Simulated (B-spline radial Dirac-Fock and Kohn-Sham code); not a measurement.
Method: Dirac-Fock energy differences between relaxed states, corrected for Breit and QED terms. Computed with a radial B-spline solver. Free atoms and ions in their tabulated ground configurations, energies from the vacuum level.

Q: Order these levels by binding energy, lowest first.
A. Sb⁴⁺ 3s
B. U²⁺ 4p3/2
C. Br⁷⁺ 2p1/2
D. Fm⁺ 4d3/2
E. Hs⁶⁺ 4p3/2
F. Os⁷⁺ 3d3/2

A: A (1002.0 eV), B (1065.9 eV), D (1082.7 eV), C (1723.8 eV), E (1886.1 eV), F (2147.8 eV).

Q: Order these levels by binding energy, lowest first.
A. Bi⁴⁺ 4p1/2
B. Cd⁺ 3p3/2
C. Er⁺ 4p1/2
D. Tc³⁺ 3p3/2
E. Bk⁶⁺ 4f5/2
F. Re⁵⁺ 4p3/2

A: C (377.8 eV), D (475.4 eV), F (526.4 eV), E (609.6 eV), B (636.4 eV), A (864.4 eV).

Q: Order these levels by binding energy, lowest first.
A. Pt⁶⁺ 3d5/2
B. La³⁺ 3p1/2
C. As⁺ 2p1/2
D. Lr⁺ 4p3/2
E. Pu⁵⁺ 4p3/2
F. Bh⁶⁺ 4p3/2

A: E (1201.5 eV), B (1246.9 eV), C (1379.3 eV), D (1539.6 eV), F (1826.6 eV), A (2223.6 eV).

Q: Order these levels by binding energy, lowest first.
A. Pd⁴⁺ 3d3/2
B. Rn 5s
C. Cf⁴⁺ 5p1/2
D. Te⁶⁺ 4p1/2
E. Rn⁺ 4f7/2
F. Cf⁺ 4f5/2

A: D (214.0 eV), B (222.3 eV), E (239.8 eV), C (397.8 eV), A (411.2 eV), F (549.5 eV).
